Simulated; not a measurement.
The gradient vanishes at this geometry of BH2(NH2) (point group Cs).

```xyz
6

B      0.3954     0.5338     0.0000
H      1.5900     0.7153     0.0000
H     -0.3317     1.5071     0.0000
N     -0.1223    -0.8439     0.0000
H     -0.7657    -0.9561    -0.7969
H     -0.7657    -0.9561     0.7969
```
Charge 0, spin multiplicity 1.

### Question
Is this stationary point a minimum or a saddle point for PBE/def2-TZVP, restricted? Give the evidence from the Hessian.

### Answer
First-order saddle, 875i cm⁻¹. Modes (cm⁻¹): 875i, 674, 699, 967, 1054, 1118 (the lowest ones). The lowest imaginary mode moves mainly H6, H5, H3, H2. Stepping along it and relaxing lowers the energy by 139.4 kJ/mol: the bonds are kept, in a shape that is trigonal planar (that point against this one: B–N 1.39 against 1.47 Å; sorted bond angles differing by up to 15°; H–B–N–H torsions 0/180° against 55/125°), and the point group is then C2v (minimum).
